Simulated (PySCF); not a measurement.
C4H12Ge2.
Numbering: `[GeH3:1][CH2:2][GeH2:3][CH:4]1[CH2:5][CH2:6]1` (hydrogens: H7, H8, H9 on Ge1; H10, H11 on C2; H12, H13 on Ge3; H14 on C4; H15, H16 on C5; H17, H18 on C6)

All values: PBE0/pcSseg-1 and wB97X-D/def2-SVPD (PySCF, non-relativistic), on one gas-phase PBE0-D3(BJ)/def2-SVP geometry that isn't relaxed in the solvent. The solvent is an IEF-PCM continuum (van der Waals radii × 1.2). Specific hydrogen bonds and non-electrostatic terms are outside this model. Spin–orbit coupling is left out although an atom past zinc is present.

Gas phase at PBE0/pcSseg-1: HOMO -8.01 eV, LUMO 0.83 eV, dipole 0.64 D.

**Question.** What does the continuum do to the energy, the frontier levels and the dipole at PBE0/pcSseg-1 in acetone and dimethylsulfoxide?

**Answer.** 
```
          solvent      ε  E(solvent) − E(gas) (kcal/mol)  polarisation term (kcal/mol)  distortion of the solute (kcal/mol)  HOMO (eV)  LUMO (eV)  dipole (D)
          acetone  20.49                           -1.41                         -1.53                                 0.12      -7.89       0.95        0.80
dimethylsulfoxide  46.83                           -1.48                         -1.61                                 0.13      -7.89       0.95        0.81
```

Polarisation term: ½ Σ q·V over the induced surface charges. Distortion: the rise of the solute's own energy as its density leaves the gas-phase optimum. From acetone to dimethylsulfoxide the lowering changes by a factor 1.05, Onsager's factor (ε − 1)/(2ε + 1) by 1.04 and ε itself by 2.3.

**Question.** Which Hirshfeld charges (PBE0/pcSseg-1) respond most in acetone (means over atoms taken as equivalent)?

**Answer.** 
```
   atoms                      environment  gas (e)  solvent (e)  change
 H10/H11               methylene hydrogen   +0.037       +0.041  +0.004
     H14                 methine hydrogen   +0.041       +0.045  +0.004
 H12/H13                    Ge–H hydrogen   -0.078       -0.082  -0.004
   C5/C6       three-membered-ring carbon   -0.090       -0.093  -0.003
H7/H8/H9                    Ge–H hydrogen   -0.074       -0.077  -0.003
      C2    sp3 carbon bound to germanium   -0.235       -0.233  +0.002
 H16/H18               methylene hydrogen   +0.047       +0.049  +0.002
 H15/H17               methylene hydrogen   +0.042       +0.043  +0.001
     Ge1    germanium bonded to C and 3 H   +0.295       +0.295   0.000
      C4    sp3 carbon bound to germanium   -0.129       -0.130  -0.001
     Ge3  germanium bonded to 2 C and 2 H   +0.335       +0.335   0.000
```

Gas phase at wB97X-D/def2-SVPD: HOMO -9.81 eV, LUMO 1.84 eV, dipole 0.66 D.

**Question.** What does the continuum do to the energy, the frontier levels and the dipole at wB97X-D/def2-SVPD in acetone?

**Answer.** 
```tsv
solvent	ε	E(solvent) − E(gas) (kcal/mol)	polarisation term (kcal/mol)	distortion of the solute (kcal/mol)	HOMO (eV)	LUMO (eV)	dipole (D)
acetone	20.49	-1.43	-1.57	0.14	-9.68	1.94	0.86
```

**Question.** How does the static polarisability (wB97X-D/def2-SVPD, frozen core, with the continuum's full static response) change?

**Answer.** 
```csv
medium,isotropic (au),principal values (au),⟨r²⟩ of the electrons (bohr²)
gas,107.2,"91.5, 108.4, 121.6",1689.2
acetone,147.5,"132.7, 150.9, 158.8",1689.5
```

The isotropic value in acetone is 1.38 times the gas-phase one; no cavity-field correction is applied. ⟨r²⟩ is taken about the centre of nuclear charge.

Shape of the structure used: `[GeH3:1][CH2:2][GeH2:3][CH:4]1[CH2:5][CH2:6]1`: Ge1–C2–Ge3–C4 -54°, C2–Ge3–C4–C5 83°.

wB97X-D is run here without its empirical dispersion term; that term would change no orbital, density or response property at a fixed geometry.

Wall-clock times with 18 atoms in the input: PBE0/pcSseg-1 NMR shielding (3 runs), 65 to 75 s each; TDDFT wB97X-D/def2-SVPD (2 runs), 2 to 12 min each. They ran on one thread of Arm Neoverse N1. This isn't a like-for-like benchmark. The hosts were shared, so the times are rough.
